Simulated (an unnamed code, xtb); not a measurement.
System: MnF2 (charge 0, sextet). The spin state was set by rule; other spins were not relaxed. SMILES: [F][Mn][F]

Atoms: Mn1, F2, F3. Bonds: Mn1-F2, Mn1-F3.

Optimised bond lengths (Å) and angles (degrees) at several levels: GFN-FF with xtb; GFN1-xTB with xtb; SVWN5/def2-TZVP with the unnamed code; PBE/def2-TZVP with the unnamed code; B3LYP-D3(BJ)/def2-TZVP with the unnamed code; wB97X-V/def2-TZVP with the unnamed code; MP2/def2-TZVP with the unnamed code.

```tsv
coordinate	GFN-FF	GFN1-xTB	SVWN5/def2-TZVP	PBE/def2-TZVP	B3LYP-D3(BJ)/def2-TZVP	wB97X-V/def2-TZVP	MP2/def2-TZVP
Mn1-F2	1.676	1.713	1.757	1.791	1.798	1.799	1.824
F2-Mn1-F3	180.0	180.0	180.0	180.0	180.0	180.0	180.0
```
